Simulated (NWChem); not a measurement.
```tsv
	SMILES	formula	geometry optimised at
A	CC#[N]->[CuH]	C2H4CuN	PBE0/def2-SVP
B	[NH]=[Zr]([NH2])[Cl]	ZrN2H3Cl	PBE0/def2-SVP
C	[NH2][Sn][F]	SnNH2F, singlet	PBE-D3(BJ)/def2-SVP
D	[CH3][In]([F])[OH]	CH4FInO	PBE0/def2-SVP
```

Problem. Rank by dipole moment, lowest first, as NWChem gives it at BLYP/def2-SVP; def2 core potentials past Kr. Flexible species stand in one conformer each, which need not be the lowest.

Solution. D (2.31 D), C (2.75 D), B (3.25 D), A (7.95 D)
